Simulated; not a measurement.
Reaction (cleavage of the Si–Si bond): `N[SiH2][SiH2]F` + `NCN` → `NCN[SiH2]N` + `F[SiH3]`

Calculated with an electronic-structure code (gas phase, PBE0-D4/def2-TZVP geometries, no zero-point term in ΔE). CCSD(T)/CBS adds triple-zeta CCSD(T) − MP2 to the extrapolated MP2 energy (def2 sets, frozen cores). This one scheme is used for every species. One conformer a species, not always the lowest.

`N[SiH2][SiH2]F`:

```xyz
10

N     1.098   -1.058   -0.918
Si    0.754    0.468   -0.197
Si   -1.425    0.373    0.667
F    -1.546   -0.923    1.619
H     0.900   -1.901   -0.403
H     1.922   -1.172   -1.487
H     1.687    0.904    0.888
H     0.816    1.513   -1.256
H    -1.756    1.569    1.488
H    -2.450    0.228   -0.401
```

`NCN`:

```xyz
9

N     0.376   -0.414    1.218
C    -0.286   -0.425   -0.060
N     0.187    0.610   -0.973
H     1.379   -0.359    1.078
H     0.107    0.399    1.758
H    -1.367   -0.380    0.136
H    -0.092   -1.388   -0.542
H    -0.140    0.436   -1.917
H    -0.164    1.520   -0.699
```

`NCN[SiH2]N`:

Cartesian coordinates in Å:
```
N 2.326 0.226 0.974
C 0.884 0.070 0.964
N 0.460 -0.466 -0.297
Si -0.910 0.045 -1.191
N -2.499 -0.333 -0.662
H 2.605 0.924 0.296
H 2.654 0.520 1.886
H 0.628 -0.587 1.808
H 0.329 1.010 1.119
H 0.946 -1.315 -0.545
H -0.886 1.532 -1.208
H -0.730 -0.584 -2.523
H -2.844 -1.279 -0.647
H -2.964 0.237 0.026
```

`F[SiH3]`:

```xyz
5

F     1.044   -0.502    1.044
Si   -0.027    0.013   -0.027
H     0.586   -0.064   -1.374
H    -0.382    1.413    0.305
H    -1.222   -0.860    0.053
```

```
         species  CCSD(T)/def2-TZVPP energy (Eh)
`N[SiH2][SiH2]F`                      -736.20698
           `NCN`                      -150.97447
    `NCN[SiH2]N`                      -496.56466
       `F[SiH3]`                      -390.64695
```

Task: Work out ΔE.

Result: ΔE = (-496.56466) + (-390.64695) − (-736.20698) − (-150.97447) = -0.03016 Eh = -79.2 kJ/mol. CCSD(T)/CBS gives -78.4 kJ/mol.

Largest T1 diagnostic among the species: 0.011.

From PBE to PBE0 (25 % exact exchange), in def2-TZVPP and without D4, ΔE moves by −6.2 kJ/mol.

Wall times of runs on species here (5 to 14 atoms): PBE0-D4/def2-TZVPP single point (4 runs), 0.55 to 4.5 s each on 2 to 4 threads; PBE0-D4/def2-TZVP relaxation (4 runs), 2.8 to 70 s each on 2 to 4 threads; PBE0-D4/def2-TZVP vibrational analysis (3 runs), 7.5 s to 2.7 min each on 2 threads; CCSD(T)/def2-TZVPP single point (4 runs), 1.4 s to 4.5 min each on 2 to 4 threads. They ran on Arm Neoverse V1 or Arm Neoverse V2 (where recorded). Some hosts were shared, so the times are rough. The program was a development build.
